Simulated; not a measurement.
Isolated molecules relaxed with PBE0-D4/def2-TZVP; ΔE leaves out vibrations. CCSD(T)/CBS adds triple-zeta CCSD(T) − MP2 to the extrapolated MP2 energy (def2 sets, frozen cores). Functionals use def2-TZVPP. B3LYP here is the variant with VWN-RPA as its local correlation; programs differ in this. For Ge, Se outer-core shells are correlated without core-valence functions, which leaves a few kJ/mol of doubt a bond. Scalar relativity is left out up to krypton. One conformer a species, not always the lowest.

Consider the formal exchange of groups at a Ge–C bond: `C[O][GeH]([CH3])[SeH]` + `CC(C)C(C)Cl` → `C[O][GeH]([Cl])[SeH]` + `CC(C)C(C)C`.

```
       level  ΔE (kcal/mol)
      PBE-D4          -20.7
    B3LYP-D4          -21.7
      B2PLYP          -21.3
HF/CBS(def2)          -23.6
```

Task: What does CCSD(T)/CBS give? (Estimate.)

Result: the program gave: -20.6 kcal/mol. The listed levels differ from it by -0.1, -1.1, -0.7, -3.0 kcal/mol.

Largest T1 diagnostic among the species: 0.011.

From PBE to PBE0 (25 % exact exchange), in def2-TZVPP and without D4, ΔE moves by −0.8 kcal/mol. In def2-TZVPP, CCSD(T) changes the Hartree–Fock value by +2.5 kcal/mol (the triples alone add +0.4 kcal/mol) and MP2 changes it by +2.3 kcal/mol.

CCSD(T)/CBS has its own doubt, a few kJ/mol and more with outer-core shells, so smaller differences from it don't rank the levels.

Wall-clock times of runs on species here (10 to 20 atoms): PBE0-D4/def2-TZVPP single point (4 runs), 2.1 to 15 s each on 2 threads, plus one NVIDIA H100 GPU for 3 of the runs; PBE0-D4/def2-TZVP relaxation (4 runs), 18 s to 2 min each on one NVIDIA H100 GPU, with 2 threads. The processor was AMD EPYC 7R13. The hosts and some GPUs were shared, and the program was a development build.
